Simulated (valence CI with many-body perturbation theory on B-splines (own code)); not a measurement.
## Hyperfine factors and g values of Rg LXIII

Calculated by relativistic CI+MBPT: three valence electrons over a frozen Dirac-Fock core [Kr] 4d10, a basis of 7 s, 7 p, 7 d, 7 f, 4 g, 2 h functions for each j, with the one-electron correlation potential Σ1 (screened to all orders), the two-electron term Σ2, the three-electron term Σ3, Breit, model QED; selected single and double excitations, second order for the rest, scaled by the run's own slope (own B-spline code, finite nucleus).

No measured spectrum was set against this ion. As an estimate, large intervals hold to a few tenths of a per cent, small ones and those within an open d or f shell to about a per cent. The list stops below the first excitations out of the core. Only levels of the ground parity were solved; by the run's estimate the other parity begins above the list, which can be wrong where configurations are misplaced. The start configuration was taken from a lighter ion of the sequence.

A/g_I is the dipole constant over the nuclear g factor μ/I (μ in nuclear magnetons, uniformly magnetised nucleus), B/Q the quadrupole constant per barn. Both hold the static response of the core; the bare values leave it out. Large factors of s and p1/2 electrons are usually good to 5 to 10 %; those of open d and f shells near neutrality can be off by tens of per cent, and small factors of p3/2, d and f electrons come from cancelling terms and can be off by a factor of two or in sign, in half-filled shells by more. B is blank for J = 1/2, where it vanishes, and for nearly pure S terms. Energies count from the lowest level.

Levels are named by their leading jj configuration (3d3/2^4 stands for four electrons in 3d with j = 3/2), which in mixed levels can hold well under half, so a name can repeat and another be missing. Letters in brackets count levels of one name in rising energy.

| Level | E (eV) | g | A/g_I (MHz) | A/g_I bare | B/Q (MHz/b) | B/Q bare |
| --- | --- | --- | --- | --- | --- | --- |
| (4f5/2^3) J=9/2 | 0.00 | 0.821 | 28600 | 28300 | 2220 | 2020 |
| (4f5/2^3) J=3/2 | 10.07 | 0.815 | 28800 | 28400 | -1170 | -1050 |
| (4f5/2^3) J=5/2 | 16.73 | 0.815 | 28800 | 28400 | 1400 | 1280 |
| (4f5/2^2 4f7/2) J=11/2 [a] | 40.26 | 0.975 | 21300 | 21800 | 9510 | 8320 |
| (4f5/2^2 4f7/2) J=9/2 [a] | 45.24 | 0.984 | 21400 | 22100 | -8960 | -8100 |
| (4f5/2^2 4f7/2) J=13/2 | 49.11 | 0.986 | 21200 | 21900 | 34700 | 30900 |
| (4f5/2^2 4f7/2) J=5/2 [a] | 49.31 | 1.000 | 19900 | 20500 | -19300 | -17400 |
| (4f5/2^2 4f7/2) J=3/2 [a] | 49.71 | 1.229 | 9890 | 11900 | -11800 | -10800 |
| (4f5/2^2 4f7/2) J=7/2 [a] | 49.73 | 0.978 | 21600 | 22200 | -22200 | -19900 |
| (4f5/2^2 4f7/2) J=15/2 | 53.57 | 1.000 | 20900 | 21600 | 58900 | 52400 |
| (4f5/2^2 4f7/2) J=7/2 [b] | 54.62 | 1.063 | 16800 | 17700 | 9170 | 7890 |
| (4f5/2^2 4f7/2) J=5/2 [b] | 57.16 | 1.069 | 17300 | 18400 | 22500 | 20400 |
| (4f5/2^2 4f7/2) J=1/2 | 57.23 | 0.209 | 61800 | 59100 |  |  |
| (4f5/2^2 4f7/2) J=3/2 [b] | 57.33 | 1.029 | 19600 | 20600 | 7350 | 6770 |
| (4f5/2^2 4f7/2) J=11/2 [b] | 57.57 | 1.025 | 19200 | 20000 | 22800 | 19800 |
| (4f5/2^2 4f7/2) J=9/2 [b] | 61.85 | 1.045 | 18100 | 19000 | 26400 | 23400 |
| (4f5/2^2 4f7/2) J=7/2 [c] | 77.64 | 1.173 | 12700 | 14400 | 55700 | 49600 |
| (4f5/2 4f7/2^2) J=13/2 [a] | 84.24 | 1.056 | 17000 | 17800 | 20100 | 17700 |
| (4f5/2 4f7/2^2) J=9/2 [a] | 89.66 | 1.064 | 17400 | 18500 | -14300 | -12600 |
| (4f5/2 4f7/2^2) J=15/2 | 90.99 | 1.070 | 16900 | 17900 | 40200 | 35500 |
| (4f5/2 4f7/2^2) J=11/2 [a] | 91.15 | 1.096 | 15100 | 16200 | 2930 | 2170 |
| (4f5/2 4f7/2^2) J=7/2 [a] | 91.53 | 1.071 | 16300 | 17300 | -21700 | -19400 |
| (4f5/2 4f7/2^2) J=3/2 [a] | 92.99 | 1.293 | 4870 | 6790 | -3940 | -3340 |
| (4f5/2 4f7/2^2) J=5/2 [a] | 96.06 | 1.162 | 12300 | 13800 | -23800 | -21300 |
| (4f5/2 4f7/2^2) J=9/2 [b] | 96.09 | 1.112 | 14000 | 15100 | 13600 | 12000 |
| (4f5/2 4f7/2^2) J=1/2 | 98.60 | 0.431 | 48600 | 46400 |  |  |
| (4f5/2 4f7/2^2) J=11/2 [b] | 98.76 | 1.070 | 17200 | 18400 | 7440 | 6570 |
| (4f5/2 4f7/2^2) J=13/2 [b] | 99.21 | 1.043 | 18300 | 19200 | 28600 | 25700 |
| (4f5/2 4f7/2^2) J=17/2 | 100.31 | 1.048 | 17800 | 18700 | 75300 | 67200 |
| (4f5/2 4f7/2^2) J=3/2 [b] | 101.54 | 0.994 | 20600 | 21200 | 19200 | 16900 |
| (4f5/2 4f7/2^2) J=5/2 [b] | 103.21 | 0.961 | 23000 | 23700 | -1770 | -1320 |
| (4f5/2 4f7/2^2) J=7/2 [b] | 105.19 | 1.213 | 7760 | 9060 | 49100 | 43700 |
| (4f5/2 4f7/2^2) J=9/2 [c] | 109.16 | 1.051 | 18400 | 19500 | 13400 | 12100 |
| (4f5/2 4f7/2^2) J=7/2 [c] | 112.98 | 1.030 | 20000 | 21100 | 15100 | 13600 |
| (4f5/2 4f7/2^2) J=5/2 [c] | 125.08 | 0.944 | 24600 | 25400 | 48800 | 43400 |
| (4f7/2^3) J=15/2 | 130.78 | 1.106 | 14100 | 15100 | 31400 | 27800 |
| (4f7/2^3) J=9/2 | 135.62 | 1.121 | 13800 | 15000 | -15800 | -13900 |
| (4f7/2^3) J=11/2 | 139.06 | 1.123 | 13800 | 14900 | 5460 | 4870 |
| (4f7/2^3) J=3/2 | 139.85 | 1.110 | 14000 | 15000 | -22900 | -20200 |
| (4f7/2^3) J=5/2 | 150.57 | 1.059 | 15700 | 16300 | 39000 | 34500 |

Time and hardware: the calculation behind this needed 42 s on one thread of Intel Xeon at 2.3 GHz. The host was shared, so the time is rough.
